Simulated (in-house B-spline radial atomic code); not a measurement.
**Ionising Bh3+ with different functionals**

Computed with an all-electron radial atomic-structure program (B-spline basis): scalar-relativistic (spin-free X2C) Hamiltonian, Fermi nucleus of rms radius 5.97332 fm, spin-polarised at highest spin, spherical fractional occupations for the functionals, and exact exchange of hybrids averaged over the configuration. The ionisation energy is the difference of two self-consistent energies, [Rn] 5f14 6d4 → [Rn] 5f14 6d3, without Breit or QED terms; ε is the level of the shell that loses the electron (its least bound occupied spin orbital). There is no spin-orbit coupling in this Hamiltonian.

```
   method                    rung  ΔSCF (eV)  -ε(6d) (eV)
     PBE0           global hybrid      37.38        33.35
    B3LYP           global hybrid      37.31        32.94
    TPSSh           global hybrid      37.32        32.39
BHandHLYP           global hybrid      37.07        34.53
  r2SCAN0           global hybrid      37.56        33.56
    B97-1           global hybrid      37.13        32.86
    HSE06  range-separated hybrid      37.34        32.90
    wB97X  range-separated hybrid      36.81        35.39
CAM-B3LYP  range-separated hybrid      37.22        34.62
  LC-wPBE  range-separated hybrid      37.21        36.09
```

Question: Among the functionals, which spreads more, the ΔSCF values or the orbital energies?

Answer: The orbital energies: ΔSCF values span about 0.74 eV and the orbital energies 3.70 eV; here energy differences depend much less on the functional than eigenvalues do.

Question: How do they compare with the NIST value?

Answer: NIST lists 37.3 eV ± 0.5 (semi-empirical, ground level to ground level). Errors run from -0.49 to +0.26 eV; all lie within about twice that uncertainty, so the table can't rank the methods.

Run times: 10 timed runs behind this took 0.83 to 6.8 s of wall time each (median 1.2 s), on one thread (processor not recorded).
